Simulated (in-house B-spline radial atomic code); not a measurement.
Orbital energies and mean radii along the 66-electron series, configuration 1s2 2s2 2p6 3s2 3p6 3d10 4s2 4p6 4d10 4f14 5s2 5p1/2(2) 5p3/2(2). The effective charge is n√(-2ε), a non-relativistic measure. Computed with an all-electron radial atomic-structure program (B-spline basis): Dirac-Hartree-Fock, jj configuration that fills j = l - 1/2 first, finite nuclei.

For ions that NIST doesn't list, the configuration is carried over from the isoelectronic series.

```json
{"ion": "Ds44+", "Z": "110", "energy of 5p3/2 (Eh)": "-66.105", "mean radius of 5p3/2 (bohr)": "0.50277", "energy of 4d3/2 (Eh)": "-114.3", "mean radius of 4d3/2 (bohr)": "0.26084", "effective charge of 5p3/2": "57.491"}
{"ion": "Rg45+", "Z": "111", "energy of 5p3/2 (Eh)": "-68.601", "mean radius of 5p3/2 (bohr)": "0.49504", "energy of 4d3/2 (Eh)": "-118.36", "mean radius of 4d3/2 (bohr)": "0.25722", "effective charge of 5p3/2": "58.566"}
{"ion": "Cn46+", "Z": "112", "energy of 5p3/2 (Eh)": "-71.141", "mean radius of 5p3/2 (bohr)": "0.48754", "energy of 4d3/2 (Eh)": "-122.49", "mean radius of 4d3/2 (bohr)": "0.2537", "effective charge of 5p3/2": "59.641"}
{"ion": "Fl48+", "Z": "114", "energy of 5p3/2 (Eh)": "?", "mean radius of 5p3/2 (bohr)": "?", "energy of 4d3/2 (Eh)": "?", "mean radius of 4d3/2 (bohr)": "?", "effective charge of 5p3/2": "?"}
{"ion": "Mc49+", "Z": "115", "energy of 5p3/2 (Eh)": "-79.034", "mean radius of 5p3/2 (bohr)": "0.46631", "energy of 4d3/2 (Eh)": "-135.31", "mean radius of 4d3/2 (bohr)": "0.24362", "effective charge of 5p3/2": "62.863"}
{"ion": "Lv50+", "Z": "116", "energy of 5p3/2 (Eh)": "?", "mean radius of 5p3/2 (bohr)": "?", "energy of 4d3/2 (Eh)": "?", "mean radius of 4d3/2 (bohr)": "?", "effective charge of 5p3/2": "?"}
{"ion": "Ts51+", "Z": "117", "energy of 5p3/2 (Eh)": "-84.522", "mean radius of 5p3/2 (bohr)": "0.45313", "energy of 4d3/2 (Eh)": "-144.22", "mean radius of 4d3/2 (bohr)": "0.23729", "effective charge of 5p3/2": "65.008"}
{"ion": "Og52+", "Z": "118", "energy of 5p3/2 (Eh)": "-87.334", "mean radius of 5p3/2 (bohr)": "0.4468", "energy of 4d3/2 (Eh)": "-148.78", "mean radius of 4d3/2 (bohr)": "0.23424", "effective charge of 5p3/2": "66.081"}
```

Q: Fill in the row of Fl48+.

A: energy of 5p3/2 (Eh): -76.358; mean radius of 5p3/2 (bohr): 0.47319; energy of 4d3/2 (Eh): -130.97; mean radius of 4d3/2 (bohr): 0.2469; effective charge of 5p3/2: 61.789.

Q: Fill in the row of Lv50+.

A: energy of 5p3/2 (Eh): -81.755; mean radius of 5p3/2 (bohr): 0.45963; energy of 4d3/2 (Eh): -139.73; mean radius of 4d3/2 (bohr): 0.24042; effective charge of 5p3/2: 63.936.

Q: How does the screening of 5p3/2 change?

A: Z less the effective charge goes from 52.51 at Z = 110 to 51.92 at Z = 118.

Cost: 8 timed runs behind this took 0.62 to 2.1 s of wall time each (median 0.98 s), on one thread (processor not recorded).
